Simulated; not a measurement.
Reactions of `C[SiH2][O][GeH2][CH3]`.

Computed with an electronic-structure code on PBE0-D4/def2-TZVP structures; ΔE is electronic, products minus reactants. CBS: MP2 limit from def2 TZ/QZ plus the TZ coupled-cluster correction, frozen cores. This one scheme is used for every species, atoms too. Double bonds are as drawn, so ΔE can hold a change between cis and trans. DFT in def2-TZVPP. Open shells (•) are unrestricted, without spin–orbit coupling. Spin–orbit coupling would lower the free atoms: a little for C, O, Si; clearly for Ge. For Ge, Se outer-core shells are correlated without core-valence functions, so the limit isn't a true one: a few kJ/mol of doubt a bond, and 10 to 20 or more in all where bonds break to atoms. Scalar relativity is left out up to krypton. Each species was taken in one conformer, which may not be the lowest.

```csv
reaction,PBE0-D4 (eV),ωB97M-V (eV),HF/CBS(def2) (eV),ωB97X-V (eV),CCSD(T)/CBS(def2) (eV)
`C[SiH2][O][GeH2][CH3]` → `C[SiH2][O][GeH3]` + `[CH2]` (triplet),4.87,4.93,3.31,4.99,4.93
`C[SiH2][O][GeH2][CH3]` → `CO[SiH2]C` + `[GeH2]`,3.09,2.98,2.82,3.11,3.14
`C[SiH2][O][GeH2][CH3]` → 2 C• + Ge• + 10 H• + O• + Si•,54.37,54.75,41.35,54.99,54.95
`C[SiH2][O][GeH2][CH3]` + `C/N=C\N` → `C/N=C/NC` + `C[SiH2][O][GeH3]`,0.53,0.55,0.43,0.52,0.59
`C[SiH2][O][GeH2][CH3]` + `FCF` → `[CH3][GeH2][CH](F)F` + `C[SiH2]O`,0.80,0.82,1.11,0.85,0.86
`C[SiH2][O][GeH2][CH3]` + `C[SeH]` → `[CH3][GeH2][Se]C` + `C[SiH2]O`,-0.24,-0.15,0.02,-0.11,-0.17
`C[SiH2][O][GeH2][CH3]` + H₂ → `C[SiH2][O][GeH3]` + CH₄,-0.33,-0.33,-0.57,-0.34,-0.29
`C[SiH2][O][GeH2][CH3]` → `[CH3][GeH]` + `C[SiH2]O`,2.19,2.10,2.08,2.28,2.18
`C[SiH2][O][GeH2][CH3]` + H₂S → `[CH3][GeH2][SH]` + `C[SiH2]O`,-0.11,-0.03,0.07,-0.01,-0.02
`C[SiH2][O][GeH2][CH3]` + `N[SiH2]S` → `[CH3][GeH2][SH]` + `C[SiH2]O[SiH2]N`,-0.69,-0.71,-0.79,-0.68,-0.70
```

Largest T1 diagnostic: 0.013, for `C/N=C\N`.

Wall-clock times of runs on species here (2 to 15 atoms): PBE0-D4/def2-TZVPP single point (19 runs), 0.05 to 8.5 s each on 2 to 4 threads, plus one NVIDIA H100 GPU for one of the runs; PBE0-D4/def2-TZVP vibrational analysis (16 runs), 0.15 s to 7.1 min each on 2 to 4 threads. They ran on various AMD EPYC, Arm Neoverse and Intel Xeon processors (where recorded). Some hosts and some GPUs were shared, so the times are rough. The program was a development build.
